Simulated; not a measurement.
Gas-phase electronic energies from the program, PBE0-D4/def2-TZVP geometries. CCSD(T)/CBS is the MP2 limit (def2-TZVPP, def2-QZVPP) plus CCSD(T) − MP2 in def2-TZVPP, frozen cores. This one scheme is used for every species. DFT in def2-TZVPP. B3LYP here is the variant with VWN-RPA as its local correlation; programs differ in this. Each species was taken in one conformer, which may not be the lowest.

Reaction (ligand exchange at the Si–S bond): `C=CS[SiH3]` + `NC(N)(F)F` → `NC(F)(F)N[SiH3]` + `C=CS`

| level | ΔE (kJ/mol) |
| --- | --- |
| PBE-D4 | 16.7 |
| r2SCAN-D4 | 12.0 |
| PBE | 17.6 |
| PBE0 | 16.3 |
| B3LYP | 9.4 |
| SCS-MP2/def2-TZVPP | 7.7 |
| SCS-MP2/def2-QZVPP | 8.6 |
| HF/CBS(def2) | 5.0 |

(1) What does CCSD(T)/CBS give? (Best estimate.)

Largest T1 diagnostic among the species: 0.012.

## Answers

(1) The program gave: +10.3 kJ/mol. The listed levels differ from it by 6.4, 1.7, 7.3, 6.0, -0.9, -2.6, -1.7, -5.3 kJ/mol.

CCSD(T)/CBS has its own doubt, a few kJ/mol and more with outer-core shells, so smaller differences from it don't rank the levels.

Wall times of runs on species here (7 to 12 atoms): PBE-D4/def2-TZVPP single point (4 runs), 0.7 to 7.5 s each on 2 to 4 threads; CCSD(T)/def2-QZVPP single point, 5.6 min on 4 threads. They ran on various AMD EPYC and Intel Xeon processors (where recorded). Some hosts were shared with other jobs. The program was a development build.
